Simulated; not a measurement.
The program was given this input:
Input:
```yaml
crystal:
  periodic: [false, false, false]
  atoms:
    - {symbol: I, position_ang: [0.00000000, 0.00000000, 0.00000000]}
basis:
  gaussian:
    orbitals: def2-TZVPP
hamiltonian:
  xc: hf
magnetization: {spin_polarized: true, initial_magnetization: 1}
```

Q: Give the total energy at the level the program with HF/def2-TZVPP.

A: -296.658567 Ha

Q: Estimate the <S^2> that HF/def2-TZVPP returns for this input.

A: 0.760

Q: What is the computed number of basis functions (HF/def2-TZVPP)?

A: 50
